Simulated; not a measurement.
Db3+, 102 electrons, occupied as [Hg] 5f14 6p5 6d3 (not the ground configuration). Method: scalar-relativistic Kohn-Sham, OLYP, spin-polarised, spherical densities, finite nucleus; open shells are filled with parallel spins first (spin-orbit coupling, left out, can overturn this in heavy ions); Fermi nuclear charge, rms radius 5.96 fm (estimated from 0.836 A^(1/3) + 0.57 fm); computed with a radial shooting solver on a logarithmic mesh with Libxc functionals.

X-ray form factor f0, the Fourier transform of the density (f0(0) = 102):

sin(theta)/lambda (1/angstrom)  f0 (electrons)
0.05                                   101.071
0.1                                     98.464
0.15                                    94.629
0.2                                     90.087
0.25                                    85.279
0.3                                     80.507
0.4                                     71.686
0.5                                     64.159
0.6                                     57.877
0.8                                     48.239
1                                       41.324
1.25                                    34.988
1.5                                     30.017
2                                       22.167

Run time: the calculation behind this took 0.46 s of wall time on one thread (processor not recorded).
